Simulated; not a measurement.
Reaction (ligand exchange at a B–S bond): `FBS` + `OC(F)(F)F` → `FBOC(F)(F)F` + H₂S

Computed with an electronic-structure code on PBE0-D4/def2-TZVP structures; ΔE is electronic, products minus reactants. CCSD(T)/CBS is the MP2 limit (def2-TZVPP, def2-QZVPP) plus CCSD(T) − MP2 in def2-TZVPP, frozen cores. This one scheme is used for every species. DFT in def2-TZVPP. B3LYP here is the variant with VWN-RPA as its local correlation; programs differ in this. HSE06 is defined as in plane-wave codes. One conformer a species, not always the lowest.

(1) Is it downhill or uphill in electronic energy at CCSD(T)/CBS, and by how much? (Estimate.)

(2) What do these levels give: r2SCAN-D4, PBE0-D4, HSE06-D4, r2SCAN, PBE0, B3LYP, HSE06, CAM-B3LYP, HF/def2-SVP, MP2/def2-SVP, MP2/def2-TZVPP, CCSD/CBS(def2)? (Estimate.)

Largest T1 diagnostic among the species: 0.014.

Results:

(1) The calculation gave: Downhill: ΔE = -49.8 kJ/mol.

(2) Computed: r2SCAN-D4 -44.9, PBE0-D4 -41.5, HSE06-D4 -41.3, r2SCAN -44.5, PBE0 -40.6, B3LYP -48.9, HSE06 -40.5, CAM-B3LYP -54.3, HF/def2-SVP -64.1, MP2/def2-SVP -53.1, MP2/def2-TZVPP -47.8, CCSD/CBS(def2) -52.5 kJ/mol.

From BLYP to BHLYP (50 % exact exchange), in def2-TZVPP and without D4, ΔE moves by −10.1 kJ/mol. Leaving LDA and LC-ωPBE aside and taking each functional with its dispersion term where it has one, the values, not all of them listed here, spread over 19.9 kJ/mol, from BHLYP-D4 to revPBE-D4. LDA lies −6.9 kJ/mol from PBE without D4. In def2-TZVPP, CCSD(T) changes the Hartree–Fock value by +12.2 kJ/mol (the triples alone add +2.7 kJ/mol) and MP2 changes it by +15.6 kJ/mol.

Wall-clock times of runs on species here (3 to 8 atoms): revPBE-D4/def2-TZVPP single point (4 runs), 0.15 to 1.3 s each on 2 to 4 threads; CCSD(T)/def2-SVP single point (4 runs), 0.15 to 5.5 s each on 2 to 4 threads; MP2/def2-QZVPP single point (2 runs), 11 to 12 s each on 2 to 4 threads; CCSD(T)/def2-QZVPP single point (2 runs), 8 s to 3.1 min each on 2 threads. The processor was Intel Xeon Platinum 8488C (where recorded). Some hosts were shared, and the program was a development build.
